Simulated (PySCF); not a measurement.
## Steps of a relaxation of La(OH)3(H2O)

La(OH)3(H2O) (singlet). PySCF 2.14.0, RKS B3LYP, La def2-SVP with ECP46, O def2-SVP, H def2-SVP; non-relativistic Hamiltonian with scalar-relativistic core potentials where named; density fitting; no spin-orbit coupling. Origin of the start: template. Columns: position (Å) and force (eV/Å). Energies are counted from the last step; some of the 60 steps are shown. Forces carry noise of the integration grid, about 0.01 to 0.03 eV/Å.

Run from Python with OMP_NUM_THREADS=2. Where DIIS fails, smearing, a level shift and second-order steps follow.
It took 4.7 min on 2 threads of Arm Neoverse V1, on a shared host, from the converged density of the start.

```xyz
10
step 0  E = 0.453 eV
La    0.0237   -0.0213    0.0225     1.19   -1.07    1.11
O     1.3243    1.2794    1.3232    -0.33   -0.14   -0.42
H     2.0915    1.5515    1.8428    -0.21   -0.10   -0.13
O    -1.2771   -1.3219    1.3232    -0.13    0.54   -0.50
H    -2.0442   -1.5940    1.8428     0.32   -0.04   -0.04
O     1.3243   -1.3219   -1.2783    -0.57    0.32    0.02
H     1.5964   -2.0890   -1.7978     0.01    0.18    0.23
O    -1.4544    1.4567   -1.4555    -0.35    0.37   -0.33
H    -1.4807    2.4261   -1.4818     0.03   -0.04    0.03
H    -2.1094    1.1687   -2.1105     0.05   -0.02    0.04
```

```xyz
10
step 20  E = 0.194 eV
La    0.1442   -0.2163    0.1282    -0.01    0.00    0.01
O     1.3211    1.3439    1.1757     0.00    0.01    0.00
H     1.8852    1.8983    1.7212    -0.01   -0.01   -0.02
O    -1.4721   -1.2031    1.2735     0.00    0.01    0.00
H    -2.0901   -1.7082    1.8077     0.01    0.01    0.00
O     1.1754   -1.4898   -1.3570     0.01   -0.01   -0.02
H     1.6769   -2.0888   -1.9159    -0.01    0.01    0.01
O    -1.2954    1.4217   -1.3717    -0.01    0.01    0.00
H    -1.3465    2.3796   -1.2401     0.00   -0.02    0.00
H    -2.0040    1.1970   -1.9916     0.01    0.01    0.01
```

```xyz
10
step 39  E = 0.187 eV
La    0.1785   -0.3017    0.0031    -0.01   -0.01   -0.05
O     1.2213    1.4165    0.9449    -0.02    0.00   -0.01
H     1.7478    2.0397    1.4513     0.02    0.01    0.01
O    -1.5300   -1.1851    1.0982     0.02    0.00   -0.02
H    -2.1775   -1.7008    1.5837    -0.02   -0.01    0.04
O     1.3455   -1.6867   -1.2699    -0.01    0.02    0.01
H     1.9091   -2.2994   -1.7493    -0.02    0.01    0.02
O    -1.2971    1.4701   -1.2962    -0.08    0.11   -0.03
H    -1.1731    2.3815   -0.9827     0.00   -0.14   -0.03
H    -2.2298    1.4002   -1.5529     0.11    0.01    0.06
```

Problem. Where does the relaxation end?

Solution. It stopped unconverged at step 59:
```xyz
10
step 59  E = 0
La   -0.0076   -0.4474   -0.1425
O     0.6570    1.6383    0.5532
H     1.2373    2.3053    0.9294
O    -1.5612   -1.4364    1.0580
H    -2.1684   -1.9613    1.5868
O     1.4150   -1.7618   -1.1856
H     1.9942   -2.4152   -1.5907
O    -1.1093    1.6225   -1.2897
H    -0.4727    2.0342   -0.6153
H    -1.9896    1.9562   -1.0735
```
